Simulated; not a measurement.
Program: an electronic-structure code.

The input (input.yaml):

```yaml
crystal:
  lattice:
    - [6.214465, 0.0, 0.0]
    - [0.0, 6.214465, 0.0]
    - [0.0, 0.0, 6.214465]
  atoms:
    - { symbol: O, position: [0.13180936, 0.56898182, 0.73408] }
    - { symbol: H, position: [0.11985546, 0.67932752, 0.62210909] }
    - { symbol: H, position: [0.13464074, 0.43329198, 0.66001422] }
    - { symbol: O, position: [0.90298493, 0.17124911, 0.16613353] }
    - { symbol: H, position: [0.99252962, 0.25284357, 0.0749082] }
    - { symbol: H, position: [0.86612015, 0.03485003, 0.0990614] }
    - { symbol: O, position: [0.06490619, -0.0011692, 0.57296803] }
    - { symbol: H, position: [-0.07063481, -0.00448745, 0.65288366] }
    - { symbol: H, position: [0.02520779, 0.06443369, 0.43867744] }
    - { symbol: O, position: [0.77128525, 0.84008378, 0.87066031] }
    - { symbol: H, position: [0.64039128, 0.75289194, 0.8777558] }
    - { symbol: H, position: [0.89693691, 0.74192743, 0.84933222] }
    - { symbol: H, position: [0.16553449, 0.55294127, 0.177614] }
    - { symbol: H, position: [0.13733719, 0.56877068, 0.28992445] }
    - { symbol: H, position: [0.64518531, 0.71097514, 0.3396806] }
    - { symbol: H, position: [0.74078232, 0.67512539, 0.39644759] }
    - { symbol: H, position: [0.41249808, 0.09852037, 0.11407295] }
    - { symbol: H, position: [0.32946114, 0.16623206, 0.06751725] }
    - { symbol: H, position: [0.6246116, 0.36835766, 0.77967205] }
    - { symbol: H, position: [0.60313038, 0.43341926, 0.68135105] }
basis:
  ecutwfc: 420.0
kpoints:
  mp_grid: { grid: [1, 1, 1] }
hamiltonian:
  xc: pbe
  dispersion: d3bj
scf:
  occupations: { method: fermi_dirac, width: 0.02 }
  lower_state_search: "off"
  max_iter: 62
md:
  timestep: 0.5
  n_steps: 25
  ensemble: npt_langevin
  temperature: 100000.0
  initial_velocities: maxwell_boltzmann
  seed: 985483
  friction: 0.05
  pressure: 20.0
  fix_cell: [shape]
```

Command:

```bash
$ dft run input.yaml --threads 1 --pin off --max-ram 3072MiB --backend cpu --events-out ev --progress --plain --runs-dir out
```

**Question.** What happens when this is run, and what is wrong with the input?

**Answer.** The starting temperature is far beyond what bonds survive. The program accepted the input, but its numbers aren't properties of this system. All steps were run.

```
md step     0: t =     0.00 fs  T = 95000.0 K  F+E_penalty+E_count = -2525.61413732 eV  E_kin = 245.593998 eV  conserved = -2297.28938801 eV  P_inst = 109.7592 GPa  V = 240.0000 Å³  selection 1  (8 SCF iters)
[... lines left out ...]
```

Timing: the PBE-D3(BJ) dynamics run behind this (20 atoms in its input) needed 80 s of wall time on one thread of Arm Neoverse V2. The host was shared, and the program was a development build.
